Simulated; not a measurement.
Species: the nobelium ion No+. Configuration: [Xe] 4f14 5d10 5f14 6s1 6p6 7s1 6f1 (not the ground configuration). Calculated with a radial shooting solver on a logarithmic mesh with Libxc functionals: scalar-relativistic Kohn-Sham, SCAN, spin-polarised, spherical densities, finite nucleus; open shells are filled with parallel spins first (spin-orbit coupling, left out, can overturn this in heavy ions); meta-GGA in the generalised Kohn-Sham scheme; Fermi nuclear charge, rms radius 5.9 fm (estimated from 0.836 A^(1/3) + 0.57 fm).

Normalised radial functions P(r) = r R(r), r in bohr:

r	6p up	5f up
0.001393	0.0055	0.0000
0.002343	0.0123	0.0000
0.003941	0.0266	0.0000
0.006629	0.0553	0.0001
0.01115	0.1045	0.0004
0.01876	0.1628	0.0025
0.03155	0.1620	0.0137
0.05306	-0.0130	0.0640
0.08925	-0.2381	0.2257
0.1489	0.0169	0.4992
0.2505	0.3158	0.4798
0.4214	-0.3691	-0.3252
0.7087	-0.0809	-1.0515
1.192	0.9136	-0.8134
2.005	0.6293	-0.3118
3.373	0.1130	-0.0609
5.673	0.0034	-0.0039
9.542	0.0000	0.0000
16.05	0.0000	0.0000
27	0.0000	0.0000

6p up: eigenvalue -42.600 eV, 4 radial nodes at r = 0.0517, 0.146, 0.332, 0.735 bohr, <r> = 1.53 bohr, 90 % of the charge inside 2.22 bohr. 5f up: eigenvalue -23.451 eV, 1 radial node at r = 0.356 bohr, <r> = 1.02 bohr, 90 % of the charge inside 1.63 bohr.

Empty levels of this run are not shown, since the potential may be unsettled where no density lies.

Timing: the run behind this took 0.32 s of wall time on one thread (processor not recorded).
